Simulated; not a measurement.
Species: WH6, net charge -1, doublet state. 
Geometry from a B3LYP-D3(BJ)/def2-TZVP optimisation:
```
W
H 1 1.7334
H 1 1.7334 2 115.62
H 1 1.7363 2 66.99 3 118.51
H 1 1.7363 2 124.42 4 -39.87
H 1 1.7509 2 122.18 4 59.70
H 1 1.8028 2 74.72 4 177.21
```
Charge -1, spin multiplicity 2.

Wanted: vertical ionisation energy (to the singlet state of charge +0; each state is the SCF solution reached for its spin; for the singlet T1 is 0.039), in eV. Cores are frozen in MP2, double hybrids, RPA and coupled cluster. Open shells: UHF or UKS. Spin-orbit coupling is left out. The frozen core is the preceding noble-gas configuration, with the filled d and f shells of earlier blocks. In def2 rows, elements after Kr have scalar-relativistic effective core potentials. Anions need diffuse functions: plain sets have none, and the def2-D sets add few, on some elements no p functions. Basis-set limits of correlation are two-point, X^-3; Hartree-Fock from the larger set. The bracket is a focal-point correction in the basis named.

```json
[
 {"level": "PBE0/def2-TZVPD", "program": "unnamed code", "vertical ionisation energy (eV)": "2.46"},
 {"level": "wB97M-V/def2-TZVPD", "program": "unnamed code", "vertical ionisation energy (eV)": "2.46"},
 {"level": "wB97X-V/def2-TZVPD", "program": "unnamed code", "vertical ionisation energy (eV)": "[?]"},
 {"level": "MP2/def2-SVPD", "program": "unnamed code", "vertical ionisation energy (eV)": "2.37"},
 {"level": "RI-MP2/CBS(def2-TZVPPD,def2-QZVPPD)", "program": "unnamed code", "vertical ionisation energy (eV)": "2.46"},
 {"level": "CCSD/def2-SVPD", "program": "unnamed code", "vertical ionisation energy (eV)": "[?]"},
 {"level": "CCSD(T)/def2-SVPD", "program": "unnamed code", "vertical ionisation energy (eV)": "2.37"},
 {"level": "CCSD(T)/def2-TZVPPD", "program": "unnamed code", "vertical ionisation energy (eV)": "[?]"},
 {"level": "RI-MP2/CBS(def2-TZVPPD,def2-QZVPPD)+[CCSD(T)-MP2]/def2-TZVPPD", "program": "unnamed code", "vertical ionisation energy (eV)": "2.46"}
]
```

Q: What belongs in the gaps?

A: 
- wB97X-V/def2-TZVPD, vertical ionisation energy (eV): 2.41
- CCSD/def2-SVPD, vertical ionisation energy (eV): 2.36
- CCSD(T)/def2-TZVPPD, vertical ionisation energy (eV): 2.42
